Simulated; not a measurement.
Isolated molecules relaxed with PBE0-D4/def2-TZVP; ΔE leaves out vibrations. CCSD(T)/CBS adds triple-zeta CCSD(T) − MP2 to the extrapolated MP2 energy (def2 sets, frozen cores). This one scheme is used for every species. DFT in def2-TZVPP. B3LYP here is the variant with VWN-RPA as its local correlation; programs differ in this. HSE06 is defined as in plane-wave codes. Each species was taken in one conformer, which may not be the lowest.

`[CH3][Al]([NH2])[AlH2]` + `CBF` → `[CH3][Al]([CH3])[NH2]` + `F[BH][AlH2]`  (redistribution)

`[CH3][Al]([NH2])[AlH2]`:

```xyz
11

C     0.546    1.198    1.427
Al   -0.141   -0.048    0.083
N    -1.659   -0.897    0.450
Al    0.927   -0.626   -2.216
H     1.560    0.927    1.736
H    -0.079    1.235    2.324
H     0.609    2.215    1.023
H    -2.200   -0.795    1.295
H    -2.108   -1.554   -0.168
H     2.353   -0.078   -2.686
H     0.191   -1.578   -3.269
```

`CBF`:

Cartesian coordinates in Å:
```
C -0.443 0.116 0.513
B 0.561 -0.139 -0.644
F 0.546 -1.286 -1.310
H -1.121 -0.717 0.705
H -1.034 1.014 0.297
H 0.105 0.350 1.433
H 1.386 0.662 -0.994
```

`[CH3][Al]([CH3])[NH2]`:

Z-matrix (Å, degrees):
```
C
Al 1 1.954
H 1 1.093 2 112.8
H 1 1.095 2 111.0 3 120.7
H 1 1.095 2 111.3 3 -121.1
C 2 1.954 1 123.5 3 176.1
N 2 1.774 1 118.4 3 -3.4
H 6 1.094 2 111.9 1 33.9
H 6 1.095 2 110.8 1 -84.9
H 6 1.093 2 112.4 1 155.4
H 7 1.007 2 125.0 1 0.9
H 7 1.007 2 125.1 1 -179.5
```

`F[BH][AlH2]`:

Z-matrix (Å, degrees):
```
B
Al 1 2.161
F 1 1.329 2 120.8
H 1 1.210 2 125.0 3 -180.0
H 2 1.592 1 120.9 3 91.2
H 2 1.592 1 120.9 3 -91.3
```

```tsv
level	ΔE (kcal/mol)	difference from CCSD(T)/CBS
LDA (SPW92)	16.3	2.2
PBE-D4	15.2	1.1
revPBE-D4	14.6	0.5
BLYP-D4	13.0	-1.1
r2SCAN-D4	14.5	0.4
B97M-V	15.4	1.3
PBE0-D4	15.5	1.4
B3LYP-D4	13.6	-0.5
r2SCANh-D4	14.6	0.5
r2SCAN0-D4	14.9	0.8
HSE06-D4	15.6	1.5
BHLYP-D4	14.3	0.2
ωB97X-V	14.0	-0.1
ωB97M-V	12.4	-1.7
PBE-QIDH	15.3	1.2
PBE	15.3	1.2
revPBE	14.9	0.8
BLYP	13.3	-0.8
r2SCAN	14.5	0.4
PBE0	15.7	1.6
B3LYP	13.8	-0.3
r2SCANh	14.7	0.6
r2SCAN0	14.9	0.8
HSE06	15.7	1.6
BHLYP	14.4	0.3
CAM-B3LYP	13.7	-0.4
LC-ωPBE	14.1	0.0
RPA@PBE/def2-TZVPP	14.0	-0.1
HF/def2-SVP	15.8	1.7
MP2/def2-SVP	15.3	1.2
CCSD/def2-SVP	15.5	1.4
HF/def2-TZVPP	15.2	1.1
MP2/def2-TZVPP	14.0	-0.1
CCSD/def2-TZVPP	14.6	0.5
HF/def2-QZVPP	15.0	0.9
MP2/def2-QZVPP	13.6	-0.5
SCS-MP2/def2-QZVPP	13.6	-0.5
HF/CBS(def2)	15.0	0.9
MP2/CBS(def2)	13.5	-0.6
CCSD/CBS(def2)	14.2	0.1
CCSD(T)/CBS	14.1	0
```

Largest T1 diagnostic among the species: 0.014.

At CCSD(T), def2-SVP lies +1.5 kcal/mol from the extrapolated value and def2-TZVPP +0.5 kcal/mol. From BLYP to BHLYP (50 % exact exchange), in def2-TZVPP and without D4, ΔE moves by +1.1 kcal/mol.

CCSD(T)/CBS has its own doubt, a few kJ/mol and more with outer-core shells, so smaller differences from it don't rank the levels.

Wall times of runs on species here (6 to 12 atoms): revPBE-D4/def2-TZVPP single point (4 runs), 1.1 to 2.7 s each on 2 to 4 threads; LC-wPBE/def2-TZVPP single point (4 runs), 1.3 to 3.3 s each on 2 to 4 threads; B3LYP-D4/def2-TZVPP single point (4 runs), 1.8 to 6 s each on 2 to 4 threads; wB97X-V/def2-TZVPP single point (4 runs), 3.9 to 11 s each on 2 to 4 threads; CCSD(T)/def2-QZVPP single point, 14 s on one NVIDIA H100 GPU, with 2 threads; PBE0-D4/def2-TZVP vibrational analysis (4 runs), 33 s to 2.6 min each on 2 to 4 threads. They ran on various AMD EPYC and Arm Neoverse processors. The hosts and some GPUs were shared, and the program was a development build.
